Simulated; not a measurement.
Starting geometry of a relaxation: C2H11NSi2, drawn as CC(N)([SiH3])[SiH3].

```xyz
16

C      0.4231     1.2847    -0.7152
Si     1.2505    -1.2823     0.0512
Si    -1.6653    -0.5528    -0.3633
N     -0.0889     0.5464     1.5871
C      0.0024     0.1171     0.1895
H      1.4143     1.6794    -0.4044
H      0.4920     0.9576    -1.7755
H     -0.3156     2.1123    -0.6503
H      2.5735    -0.8020     0.4765
H      1.3247    -1.7421    -1.3438
H      0.8369    -2.3986     0.9147
H     -2.6756     0.5114    -0.2697
H     -1.5743    -1.0167    -1.7559
H     -2.0576    -1.6743     0.5032
H     -0.7767     1.3317     1.6632
H      0.8366     0.9280     1.8926
```
Charge 0, spin multiplicity 1.

Task: What does the optimisation end at, by PBE0/def2-TZVP, restricted as run?

Result: After 10 energy evaluations the energy has fallen by 2.60 kcal/mol and the intended bonds are there. The end point (Cs): minimum.

Final geometry:
```xyz
16

C      0.4309     1.2683    -0.7987
Si     1.2710    -1.2777     0.0927
Si    -1.6914    -0.5364    -0.3285
N     -0.0871     0.5359     1.5563
C      0.0129     0.1358     0.1483
H      1.4101     1.6716    -0.5162
H      0.4960     0.9373    -1.8391
H     -0.2863     2.0961    -0.7573
H      2.5470    -0.7778     0.6837
H      1.5333    -1.6866    -1.3145
H      0.8079    -2.4555     0.8685
H     -2.6963     0.5342    -0.0617
H     -1.7331    -0.8693    -1.7788
H     -2.0472    -1.7411     0.4626
H     -0.7676     1.2787     1.6799
H      0.8001     0.8864     1.9028
```

Another start of this set ends 58.7 kcal/mol lower at this level (C[SiH2]N[SiH2]C; C1). Bonds are judged by distance (1.2 times the sum of covalent radii, 1.32 for bridging hydrogen, 1.5 where pieces are held stiffly; atoms across a flat four-ring of two O, N, S or halogen bridges, and doubly bridged s-block atoms, are not joined).
